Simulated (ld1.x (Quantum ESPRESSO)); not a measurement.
**polonium (Po): variants of one TM potential**

Base potential:

ld1.x (Quantum ESPRESSO) 7.5 input, shortened:

```
&input
   title='Po', zed=84., rel=1, dft='BLYP', iswitch=3,
   config='[Xe] 4f14 5d10 6s2 6p2'
 /
 &inputp
   pseudotype=2, tm=.true., lloc=2,
   nlcc=.true., rcore=1.30
 /
3
6S  1  0   2.00   0.00  1.65  1.65  0.0
6P  2  1   2.00   0.00  2.30  2.30  0.0
5D  3  2  10.00   0.00  1.45  1.45  0.0
 &test
   configts(1)='5d10 6s2 6p2'
 /
```

All-electron outer shells of the reference configuration (BLYP, scalar-relativistic, ld1.x):

```json
{"shell": "5p", "level (eV)": "-124.29", "outermost node (bohr)": "0.47", "outermost maximum (bohr)": "0.83"}
{"shell": "5d", "level (eV)": "-51.21", "outermost node (bohr)": "0.50", "outermost maximum (bohr)": "0.99"}
{"shell": "6s", "level (eV)": "-33.88", "outermost node (bohr)": "0.95", "outermost maximum (bohr)": "1.77"}
{"shell": "6p", "level (eV)": "-21.10", "outermost node (bohr)": "1.10", "outermost maximum (bohr)": "2.19"}
```

Cutoffs, loose and tight: the cutoffs (Ry, on a coarse ladder) from which the occupation-weighted sum of valence levels, in a spherical-Bessel basis at the reference potential, stays within 10 and 1 mRy of its value at 400 Ry. They do not see the model core or the augmentation charge, which bear on the density cutoff. Test errors are all-electron minus pseudo excitation energies from the reference, over the configurations 5d10 6s2 6p4; 5d10 6s2 6p3; 5d10 6s2 6p1; 5d10 6s1 6p4; 5d10 6s2 6p4.3; 5d10 6s0 6p6; 5d10 6s1 6p5. A dash means not determined; rows that change the core or the reference have their own tests.

A true bound ghost makes a file unfit for plane-wave use even where its test errors are small: the radial tests pick states by their node count and pass the ghost by.

```tsv
change	outcome	cutoff, loose	cutoff, tight	bound ghosts	largest test error (meV)
base	generated	60 Ry	100 Ry	s, p	-32
all radii but the core radius scaled by about 0.84 (s 1.38, p 1.94, d 1.22 bohr)	generated	110 Ry	200 Ry	s, p	-53
all radii but the core radius scaled by about 1.05 (s 1.74, p 2.42, d 1.52 bohr)	generated	60 Ry	100 Ry	s, p	-25
all radii but the core radius scaled by about 1.26 (s 2.08, p 2.90, d 1.84 bohr)	generated	60 Ry	100 Ry	s, p	-22
all radii but the core radius scaled by about 1.39 (s 2.28, p 3.20, d 2.02 bohr)	generated	55 Ry	90 Ry	s, p	-60
```

(1) What comes out with this change to the base: all radii but the core radius scaled by about 1.20 (s 1.98, p 2.76, d 1.74 bohr)?

(2) What comes out with this change to the base: all radii but the core radius scaled by about 0.80 (s 1.32, p 1.84, d 1.16 bohr)?

Answers

(1) outcome: generated; cutoff, loose: 60 Ry; cutoff, tight: 100 Ry; bound ghosts: s, p; largest test error (meV): -18.

(2) outcome: generated; cutoff, loose: 140 Ry; cutoff, tight: 230 Ry; bound ghosts: s, p; largest test error (meV): -49.

Reading the sweep of the scale of all radii but the core radius (base = 1) (base included, trends over the rows without a ghost): Bound ghosts are found at 0.8, 0.84, 1, 1.05, 1.2, 1.26, 1.39. Every judged row has one, so this setting neither creates nor removes them.

Time and hardware: 7 timed runs behind this took 2.1 to 4.9 s of wall time each (median 2.3 s), on one thread (processor not recorded).
